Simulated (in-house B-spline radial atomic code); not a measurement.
Spin-orbit splittings of orbital energies (j = l + 1/2 less j = l - 1/2) and ratios of mean radii (lower j over upper j) along the 106-electron series, configuration [Rn] 5f14 6d5 7s1. Computed with an all-electron radial atomic-structure program (B-spline basis): Dirac-Hartree-Fock, average of the configuration, finite nuclei.

For ions that NIST doesn't list, the configuration is carried over from the isoelectronic series.

```tsv
ion	Z	splitting of 5p (eV)	radius ratio of 5p	splitting of 5f (eV)	radius ratio of 5f	splitting of 6d (eV)	radius ratio of 6d
Hs2+	108	165.92	0.86105	4.7188	0.97543	1.9626	0.9427
Mt3+	109	177.02	0.85822	5.1411	0.9762	2.4687	0.94732
Ds4+	110	?	?	?	?	?	?
Rg5+	111	?	?	?	?	?	?
Cn6+	112	?	?	?	?	?	?
Fl8+	114	243.84	0.84299	7.6394	0.97816	5.5096	0.95602
Mc9+	115	259.82	0.83969	8.2198	0.97832	6.224	0.9567
Lv10+	116	276.79	0.83629	8.8287	0.97844	6.9764	0.95722
Ts11+	117	294.83	0.8328	9.4664	0.97852	7.7677	0.95762
Og12+	118	314.01	0.82919	10.134	0.97856	8.5992	0.95791
```

Task: Fill in the row of Ds4+.

Result: splitting of 5p (eV): 188.81; radius ratio of 5p: 0.85532; splitting of 5f (eV): 5.5886; radius ratio of 5f: 0.97681; splitting of 6d (eV): 3.0089; radius ratio of 6d: 0.95032.

Task: Fill in the row of Rg5+.

Result: splitting of 5p (eV): 201.34; radius ratio of 5p: 0.85235; splitting of 5f (eV): 6.0617; radius ratio of 5f: 0.97728; splitting of 6d (eV): 3.5824; radius ratio of 6d: 0.95242.

Task: Fill in the row of Cn6+.

Result: splitting of 5p (eV): 214.66; radius ratio of 5p: 0.84931; splitting of 5f (eV): 6.5608; radius ratio of 5f: 0.97766; splitting of 6d (eV): 4.1898; radius ratio of 6d: 0.95397.

Task: With what power of Z does the column «splitting of 5f (eV)» change over this range?

Result: A fit of the logarithm of its size against log Z from Z = 108 to 118 has slope 8.62. An unscreened hydrogenic electron would give 4 at low Z; screening makes the apparent power larger near the neutral end, and relativity raises it again at high Z.

Time and hardware: 10 timed runs behind this needed 1.6 to 2.2 s of wall time each (median 2 s), on one thread (processor not recorded).
